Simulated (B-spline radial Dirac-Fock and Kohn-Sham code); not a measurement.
# EELS cross sections of the Ce L2 edge

System: atomic cerium in the configuration [Xe] 4f1 5d1 6s2. Model: the first Born approximation with generalised oscillator strengths from a Dirac-Hartree-Slater potential (longitudinal and transverse terms; continuum final states only, so no white lines or fine structure). Program: an atomic code on a B-spline grid. The edge is taken at 6164.0 eV (tabulated value).

Generalised oscillator strength df/dE of the whole subshell in 10⁻³ per eV, against momentum transfer:

```
q (1/a₀)  10 eV above  50 eV above  100 eV above  125 eV above
  0.0400        0.351        0.344         0.339         0.337
  0.0695        0.351        0.344         0.339         0.337
   0.121        0.351        0.344         0.339         0.337
   0.210        0.351        0.344         0.339         0.337
   0.365        0.351        0.344         0.339         0.337
   0.634        0.350        0.344         0.339         0.337
    1.10        0.350        0.343         0.339         0.336
    1.91        0.348        0.342         0.338         0.336
    3.33        0.344        0.339         0.335         0.333
    5.78        0.328        0.326         0.323         0.322
    10.0        0.274        0.277         0.276         0.276
    17.5        0.146        0.149         0.150         0.151
    30.3       0.0295       0.0302        0.0307        0.0308
```

As q goes to zero the values tend to the optical oscillator strength. At 125 eV above the edge the largest value on this grid is at q = 0.0400 per a₀; a free electron at rest would take up the loss of 6289 eV at q = 21.5 per a₀, where the Bethe ridge forms once the loss is well above the edge energy.

Values without a named source are computed, but for edge energies of neutral atoms, which are taken from tables.
